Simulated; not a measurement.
Hg V, 76 electrons, occupied as [Kr] 4d10 4f14 5s2 5p5.5 5d8.5 (fractional occupations, a model configuration). All-electron calculation, Dirac Kohn-Sham, PBE, spin-unpolarised, spherical densities, point nucleus; open shells fill j = l - 1/2 first. Program: a radial shooting solver on a logarithmic mesh with Libxc functionals.

X-ray form factor f0, the Fourier transform of the density (f0(0) = 76):

sin(theta)/lambda (1/angstrom)  f0 (electrons)
0.05                                    75.380
0.1                                     73.604
0.15                                    70.904
0.2                                     67.588
0.25                                    63.966
0.3                                     60.295
0.4                                     53.442
0.5                                     47.632
0.6                                     42.807
0.8                                     35.143
1                                       29.103
1.25                                    23.309
1.5                                     19.317
2                                       14.958

Timing: the run behind this took 0.24 s (wall time) on one thread (processor not recorded).
